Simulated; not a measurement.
One reagent, a row of partners

Four-centre ligand exchange: HCl meets different compounds of Al. Each row is one chosen step, not always the lowest open to these reactants.

Gas-phase electronic energies, without zero-point energy, by CCSD(T) at an estimated basis limit (MP2 extrapolated from triple and quadruple zeta, plus CCSD(T) − MP2 in triple zeta); the program, def2-TZVPP and QZVPP, frozen cores, on PBE0-D4/def2-TZVP structures. Extrapolation: Hartree–Fock as exp(−7.88 √X), correlation as X^−2.97. All energies, in eV, count from the separated reactants, without counterpoise correction; the start and end structures are the complexes reached by relaxing down from the saddle, and deeper ones may exist. Brackets give SMILES, or, where every atom is bracketed, only which atoms are joined. Steps whose reference was doubtful or whose search ended elsewhere are left out.

| reactants | products | broken | formed | start structure | saddle | end structure |
| --- | --- | --- | --- | --- | --- | --- |
| C₂H₇Al ([CH3][CH2][AlH2]) + HCl | AlH₂Cl ([AlH2][Cl]) + C₂H₆ (CC) | Al–C, Cl–H | Al–Cl, C–H | -0.289 | ? | -2.091 |
| C₂H₆AlF ([CH3][Al]([CH3])[F]) + HCl | CH₃AlClF ([CH3][Al]([F])[Cl]) + CH₄ | Al–C, Cl–H | Al–Cl, C–H | -0.312 | 0.115 | -1.912 |
| AlBrF₂ ([F][Al]([F])[Br]) + HCl | AlClF₂ ([F][Al]([F])[Cl]) + HBr, still joined by a dative Al–Br bond | Al–Br, Cl–H | Al–Cl, Br–H | -0.457 | -0.094 | -0.460 |
| AlH₂F ([F][AlH2]) + HCl | AlH₂Cl ([AlH2][Cl]) + HF, still joined by a dative Al–F bond | Al–F, Cl–H | Al–Cl, F–H | -0.336 | -0.068 | -0.340 |

(1) What is the height of the saddle for C₂H₇Al ([CH3][CH2][AlH2]) + HCl? (To be estimated.)

T1 diagnostic: at most 0.013. The filled d shells of Br are correlated in sets not built for that, so values that involve them are less sure.

For scale, one of the runs: CCSD(T)/def2-TZVPP, 275 basis functions, launched by `dft run in.yaml --threads 8 --pin off --events-out ev --progress --plain --max-ram 19148MiB`. The run took 100 s on 8 CPU threads of an Arm Neoverse V2 (shared host), with 7.4 GiB of host memory at its peak.

## Answers

(1) By the calculation: -0.007 eV relative to the separated reactants, between the members at -0.068 and 0.115; above its start structure the barrier is -0.007 − (-0.289) ≈ 0.283 eV.
